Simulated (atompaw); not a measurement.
**Scattering properties, PAW (atompaw) potential for germanium**

atompaw 4.2.0.5 input, output lines left out:

```
Ge 32
GGA-PBE scalarrelativistic loggrid 1500 logderivrange -4 5 226
4 4 3 0 0 0
4 1 2
0 0 0
c
c
c
v
c
c
v
v
2
2.30 2.20 1.55 2.15
y
0.05
n
y
2.35
n
y
0.05
n
custom rrkj vanderbiltortho sinc
bessel
1.90
2.30
2.30
2.30
1.10
1.10
```

The phase is arctan(r·u′/u) with u = r·R(r), unwrapped; energies in Ry, scanned from -4 to 5 Ry. A pole is an energy at which the radial function vanishes at the test radius. The pseudo phase is shifted by a multiple of π to meet the all-electron one at the reference energy, and phase errors are pseudo minus all-electron; the curves can meet again beyond the range given. Levels narrower than the energy grid can be missing from the lists of poles.

```
channel  radius (bohr)  reference energy (Ry)  poles, all-electron  poles, pseudo  unbroken range about the reference energy with phases within 0.05 rad  phase error 1 Ry above the reference energy (rad)
      s           2.31                  -0.86                 0.69     0.69, 4.53                                                              below 2.8                                             +0.000
      p           2.31                  -0.29                 1.99           1.99                                                        the whole range                                             -0.000
      d           2.31                  -2.15          -2.11, 4.27    -2.11, 4.29                                                        the whole range                                             +0.000
```

Phases in the p channel:

| E (Ry) | all-electron | pseudo |
| --- | --- | --- |
| -4.00 | 1.327 | 1.327 |
| -3.76 | 1.317 | 1.317 |
| -3.52 | 1.306 | 1.306 |
| -3.28 | 1.294 | 1.293 |
| -3.04 | 1.279 | 1.278 |
| -2.80 | 1.262 | 1.261 |
| -2.56 | 1.242 | 1.241 |
| -2.32 | 1.217 | 1.216 |
| -2.08 | 1.187 | 1.186 |
| -1.84 | 1.149 | 1.148 |
| -1.60 | 1.099 | 1.098 |
| -1.36 | 1.030 | 1.030 |
| -1.12 | 0.931 | 0.931 |
| -0.88 | 0.779 | 0.779 |
| -0.64 | 0.531 | 0.531 |
| -0.40 | 0.129 | 0.129 |
| -0.16 | -0.384 | -0.385 |
| 0.08 | -0.806 | -0.806 |
| 0.32 | -1.070 | -1.070 |
| 0.56 | -1.231 | -1.232 |
| 0.80 | -1.337 | -1.337 |
| 1.04 | -1.410 | -1.410 |
| 1.28 | -1.465 | -1.465 |
| 1.52 | -1.508 | -1.508 |
| 1.76 | -1.543 | -1.543 |
| 2.00 | -1.573 | -1.573 |
| 2.24 | -1.599 | -1.599 |
| 2.48 | -1.623 | -1.623 |
| 2.72 | -1.646 | -1.646 |
| 2.96 | -1.668 | -1.668 |
| 3.20 | -1.690 | -1.690 |
| 3.44 | -1.713 | -1.714 |
| 3.68 | -1.738 | -1.739 |
| 3.92 | -1.764 | -1.767 |
| 4.16 | -1.795 | -1.799 |
| 4.40 | -1.830 | -1.837 |
| 4.64 | -1.873 | -1.885 |
| 4.88 | -1.928 | -1.949 |

Time and hardware: the atompaw run behind this took 10 s (wall time) on one thread (processor not recorded).
